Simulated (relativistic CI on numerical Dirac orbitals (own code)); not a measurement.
# Level scheme of Db XXVII

Method of calculation: Dirac-Coulomb-Breit CI, separate exchange-only KLI orbitals for each configuration, model QED, unscaled Slater integrals (own radial code, finite nucleus).

Configurations in the expansion (outside the closed core [Kr] 4d10 4f14): 5s2 5p6 5d10 5f, 5s2 5p6 5d10 6s, 5s2 5p6 5d10 6p, 5s2 5p6 5d10 5g, 5s2 5p6 5d9 5f2, 5s2 5p6 5d10 6d, 5s2 5p6 5d9 5f 6s, 5s2 5p6 5d9 5f 5g, 5s2 5p5 5d10 5f2, 5s2 5p6 5d10 7s, 5s2 5p6 5d10 6f, 5s2 5p6 5d9 5f 6p, 5s2 5p6 5d10 7p, 5s2 5p6 5d10 6g, 5s2 5p6 5d10 7d, 5s2 5p5 5d10 5f 5g, 5s 5p6 5d10 5f2, 5s2 5p6 5d10 8s, 5s2 5p6 5d10 8p, 5s2 5p5 5d10 5f 6s. Double excitations out of closed p, d and f shells are left out; levels of such configurations are missing from the list, as are those of other unlisted configurations, and high levels can miss mixing partners.

The lowest level is 5s2 5p6 5d10 5f 2F°_5/2, with 100 % of that term; Hund's rules for 5s2 5p6 5d10 5f give 2F° with J = 5/2, in agreement.

```
No.      Configuration  Term     J  E (cm⁻¹)    %       Next component (%)  Landé g
  1    5s2 5p6 5d10 5f   2F°   5/2         0  100                             0.854
  2    5s2 5p6 5d10 6s    2S   1/2     17751   99   1 5s2 5p6 5d9 5f 6p 2S    1.999
  3    5s2 5p6 5d10 5f   2F°   7/2     42692  100                             1.141
  4    5s2 5p6 5d10 6p   2P°   1/2    359432   99  1 5s2 5p6 5d9 5f 6s 2P°    0.664
  5    5s2 5p6 5d10 6p   2P°   3/2    792734   99  1 5s2 5p6 5d9 5f 6s 2P°    1.332
  6    5s2 5p6 5d10 6d    2D   3/2   1293784   99   1 5s2 5p6 5d9 5f 6p 2D    0.798
  7        5d9 5f2(3H)    4F   3/2   1331132   89                     7 2D    0.456
  8        5d9 5f2(3H)    4F   5/2   1331711   46                    24 4G    0.943
  9        5d9 5f2(3H)    4G   7/2   1344490   35                    21 2F    1.010
 10  5s2 5p6 5d9 5f 6s   4P°   1/2   1351098   90                    7 2P°    2.459
 11        5d9 5f2(3H)    2K  13/2   1359025   43                    36 4K    0.975
 12        5d9 5f2(1G)    2G   9/2   1361261   30                    27 4H    1.022
 13        5d9 5f2(3H)    4G   5/2   1363326   25                    24 4F    1.028
 14    5s2 5p6 5d10 5g    2G   7/2   1363807   28    27 5s2 5p6 5d9 5f2 2G    1.053
 15  5s2 5p6 5d9 5f 6s   4P°   3/2   1367800   72                   18 4D°    1.571
 16    5s2 5p6 5d10 6d    2D   5/2   1370193   98   1 5s2 5p6 5d9 5f 6p 2D    1.197
 17        5d9 5f2(3H)    4I  11/2   1373156   33                    21 2H    0.980
 18        5d9 5f2(3F)    4D   3/2   1376164   44                    20 4F    1.099
 19        5d9 5f2(3F)    4F   9/2   1376714   32                    28 4G    1.177
 20    5s2 5p6 5d10 5g    2G   7/2   1378077   32    28 5s2 5p6 5d9 5f2 4D    1.096
 21  5s2 5p6 5d9 5f 6s   2P°   1/2   1380593   73                   24 4D°    0.553
 22        5d9 5f2(3H)    4G   7/2   1380762   38                    25 4F    1.061
 23        5d9 5f2(3F)    4P   1/2   1386702   56                    32 4D    1.646
 24        5d9 5f2(3H)    2F   5/2   1387908   39                    35 4F    0.954
 25        5d9 5f2(3H)    4K  15/2   1388481   73                    22 2K    1.088
 26    5s2 5p6 5d10 5g    2G   9/2   1390631   34    21 5s2 5p6 5d9 5f2 4F    1.098
 27  5s2 5p6 5d9 5f 6s   4D°   5/2   1393857   48                   27 4P°    1.346
 28        5d9 5f2(3F)    4H  11/2   1394561   45                    41 4G    1.174
 29        5d9 5f2(3F)    2G   7/2   1394751   37                    22 4D    1.039
 30  5s2 5p6 5d9 5f 6s   4H°  11/2   1394822   53                   42 2H°    1.119
```

Energies count from the lowest computed level; ° marks odd parity. Percentages are summed over parent terms; the parents shown are those of the largest component, closed shells are left out there.

The mean weight of the leading LS term, summed over parents, in these 30 levels is 60 %, and that of the leading jj configuration (from the same eigenvectors) 87 %, so jj coupling describes them better and the LS labels are nominal.

At this charge transitions that keep the count of f electrons are usually good to a few per cent. Terms inside the open d or f shell come out 10 to 20 % too wide with unscaled integrals. Levels that differ in their count of f electrons can be misplaced by several ten thousand cm⁻¹, since the correlation energy of f electrons is missing or only estimated; rates across such gaps can be off by orders of magnitude.

LS names give the leading component of a level, which can be under half, so a name can repeat, a term be missing and a line seem to break the LS rules.

The calculation behind this took 2.5 s (wall time) on one thread of Arm Neoverse V1. The host was shared with other jobs, which can slow a run.
